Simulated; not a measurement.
Species: C$_{3}$, charge 0, multiplicity 1. SMILES: [C]=C=[C]
Coordinates optimised at B3LYP-D3(BJ)/def2-TZVP:
```xyz
3

C      0.0000     0.0000    -1.2873
C      0.0000     0.0000     0.0000
C      0.0000     0.0000     1.2873
```

Wanted: atomisation energy, in kcal/mol. Conventions: spin-orbit terms left out; six Cartesian d functions in 6-31G* and its kin unless marked 5d; non-relativistic; atomisation electronic, to ground-state atoms; no dispersion term unless named; open shells spin-unrestricted. First-principles rows: single points at B3LYP-D3(BJ) geometries. The Hartree-Fock reference of [C]=C=[C] is unstable towards a lower, spin-broken solution.

| species | coefficient | E at HF/6-31G*, Eh | E at B3LYP/def2-TZVPD, Eh |
|---|---|---|---|
| [C]=C=[C] | -1 | -113.35481 | -114.08905 |
| C atom | +3 | -37.68086 | -37.85953 |

 1 Eh = 627.5095 kcal/mol.

Work the quantity out at each level.


- HF/6-31G*: the sum of coefficient times E is 0.31223 Eh, or 195.93 kcal/mol. Result: 195.9 kcal/mol.
- B3LYP/def2-TZVPD: the sum of coefficient times E is 0.51046 Eh, or 320.32 kcal/mol. Result: 320.3 kcal/mol.
